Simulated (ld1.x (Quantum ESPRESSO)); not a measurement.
U (Z = 92): PAW pseudisation with PBE, scalar-relativistic reference atom.

- Element: U
- Generator: ld1.x (Quantum ESPRESSO) 7.5
- Type: PAW
- Functional: PBE
- Relativity: scalar-relativistic
- Frozen core: [Xe] 4f14 5d10
- Valence charge: 14
- Reference configuration: 5f3 6s2 6p6 6d2 7s1 7p0
- Partial waves: 6s (bound): rcut 2.40, rcutus 2.65 bohr; 7s (bound): rcut 2.40, rcutus 2.65 bohr; 6p (bound): rcut 2.60, rcutus 3.35 bohr; 7p (bound, empty): rcut 2.60, rcutus 3.35 bohr; 6d (bound): rcut 3.20, rcutus 3.50 bohr; 6d channel at 1.05 Ry: rcut 3.20, rcutus 3.50 bohr; 5f (bound): rcut 0.95, rcutus 1.30 bohr; 5f channel at 0.65 Ry: rcut 0.95, rcutus 1.30 bohr
- Local potential: all-electron potential smoothed inside 1.45 bohr (lloc = -1)
- Core correction: a·sin(br)/r model core inside 0.85 bohr
- Augmentation charge: BESSEL, radius 0.95 bohr

Poles of the logarithmic derivatives, all-electron (AE) and pseudo (PS). s: poles at 0.8 (AE) and 0.8 (PS) Ry. p: poles at -1.6, 1.9 (AE) and -1.6, 4.7 (PS) Ry. d: poles at 0.3, 3.7 (AE) and -1.2, 0.3, 2.1 (PS) Ry. f: poles at -0.1, 2.4 (AE) and -0.1, 2.4 (PS) Ry. Test radius 3.80 bohr.

* Ghost test: ghost state, extra bound levels that the all-electron valence spectrum of the same l lacks: s at -120.5 eV (p, d not tested); a true bound ghost makes a file unfit for plane-wave use (spherical-Bessel basis up to 400 Ry, 20 bohr box)
* Configuration tests: test run stopped at test 7 of 7 (negative rho)
* Lowest eigenvalue of the overlap operator: -0.61 (p channel); it is negative, so in a basis up to 400 Ry S is not positive definite and the file is unfit for use

Note: ghost state, extra bound levels that the all-electron valence spectrum of the same l lacks: s at -120.5 eV (p, d not tested). A true bound ghost makes a file unfit for plane-wave use. Its overlap operator is not positive definite in a basis up to 400 Ry (lowest eigenvalue p -0.61, d -0.44), so the file is unfit for use: the generalised eigenproblem breaks down once the basis is large enough, and its test numbers describe a broken file.

Run time: the calculation behind this took 5.9 s (wall time) on one thread (processor not recorded).
